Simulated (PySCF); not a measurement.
## [Ru(NCH)(H2O)5]3+: what the settings change

[Ru(NCH)(H2O)5]3+ holds Ru(III), d5, at total charge +3. The structure is a PBE0-D3(BJ)/def2-SVP, IEF-PCM water geometry optimised for multiplicity 2; coordination octahedral, point group C1, metal–donor distances 1.97–2.08 Å.

The d shell alone is too small an active space for [Ru(NCH)(H2O)5]3+ (an active orbital has only 0.67 squared overlap with the free ion's shell): its levels, fitted parameters, g values and moments show what this model gives and aren't sound predictions.

```
19

Ru    0.000    0.000    0.000
N    -0.001    0.001    1.968
C    -0.002    0.000    3.115
H    -0.003   -0.001    4.204
O    -0.008    0.073   -2.082
H     0.789   -0.222   -2.556
H    -0.756   -0.340   -2.547
O     2.006   -0.010    0.009
H     2.522    0.352   -0.733
H     2.492    0.167    0.834
O    -2.005   -0.028    0.003
H    -2.523    0.330   -0.741
H    -2.495    0.145    0.826
O     0.011    1.998   -0.068
H    -0.305    2.535    0.680
H    -0.244    2.436   -0.901
O    -0.007   -2.004    0.001
H     0.273   -2.504    0.788
H     0.274   -2.491   -0.794
```

Method (PySCF 2.14, density fitting): CASSCF(5,5) with orbitals averaged over all microstates of the shell, strongly contracted NEVPT2 on the averaged canonical orbitals; basis x2c-TZVPall on the metal, x2c-SVPall elsewhere; spin-free X2C; IEF-PCM water; spin-orbit coupling by state interaction with the mean-field operator over all roots.

Base run: NEVPT2 ground state 2T2g-like, next 2T2g-like at 6263, then 2T2g-like at 7548 cm⁻¹, 10Dq(CASSCF) 29317, B(CASSCF) 762, ζ 1062 cm⁻¹, g 1.697 2.334 2.418, μeff(300 K) 1.96 μB.

Task: What happens with the basis x2c-TZVPall on all atoms?

Result: NEVPT2 ground state 2T2g-like, next 2T2g-like at 6171, then 2T2g-like at 7400 cm⁻¹, 10Dq(CASSCF) 28973, B(CASSCF) 761, ζ 1061 cm⁻¹, g 1.690 2.341 2.425, μeff(300 K) 1.96 μB. It took 84 s against 34 s on a shared host of the same kind.

Task: What happens with orbitals averaged over the highest spin alone?

Result: NEVPT2 ground state 2T2g-like, next 2T2g-like at 5745, then 2T2g-like at 6923 cm⁻¹, 10Dq(CASSCF) 29204, B(CASSCF) 802, ζ 1095 cm⁻¹, g 1.646 2.384 2.483, μeff(300 K) 2.00 μB.

NEVPT2 lifts 2T2g-like from 5478 to 7548 cm⁻¹; on the d shell alone such lifts tend to overshoot. NEVPT2 on the d shell alone tends to put d–d bands too high for such charged or covalently bound ions.

Hardware for the timed runs behind this: one thread of Arm Neoverse V1. The machines were shared with other jobs.
